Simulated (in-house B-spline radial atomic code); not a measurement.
A run on Zr- that did not converge. Method: scalar-relativistic (X2C) BHandHLYP, spin-polarised, spherical fractional occupations, Fermi nucleus of rms radius 4.2694 fm; computed with an all-electron radial atomic-structure program (B-spline basis).

Command:
```bash
python run_scf.py task.json out
```
Settings (nuclear radius in fm, mass in u):
```
Z                40
configuration    [Kr] 4d3 5s2
hamiltonian      x2c
method           bhandhlyp
spin_polarised   True
nucleus          fermi
rms_radius       4.2694
atomic_mass      89.9047
speed_of_light   137.035999084
```

First and last ten iterations of the last attempt (damped for 15 steps, keeping 80 % of the old Fock matrix, then DIIS):
```
 iter        energy (Eh)    residual
    1       -3596.399459    4.39e-01
    2       -3596.727984    1.44e-01
    3       -3597.440376    9.00e-02
    4       -3597.808925    5.57e-02
    5       -3597.998075    3.76e-02
    6       -3598.093597    2.64e-02
    7       -3598.140358    1.73e-02
    8       -3597.194734    5.37e-02
    9       -3598.067498    3.04e-02
   10       -3598.124121    2.09e-02
  111       -3598.154963    1.10e-02
  112       -3598.165421    7.17e-03
  113       -3597.097937    5.91e-02
  114       -3597.098957    5.91e-02
  115       -3597.103449    5.90e-02
  116       -3597.102788    5.90e-02
  117       -3597.102238    5.90e-02
  118       -3597.102564    5.90e-02
  119       -3597.104784    5.90e-02
  120       -3597.102074    5.90e-02
 not converged after 120 iterations
```

The smallest residual met was 7.2e-03; the threshold is about 4e-07. No energy from this run should be used.Radii and densities under X2C are those of the two-component orbitals, without the picture-change correction, which makes inner s shells of heavy atoms about 5 % too small.

Timing: the run behind this lasted 9.2 s of wall time on one thread (processor not recorded).
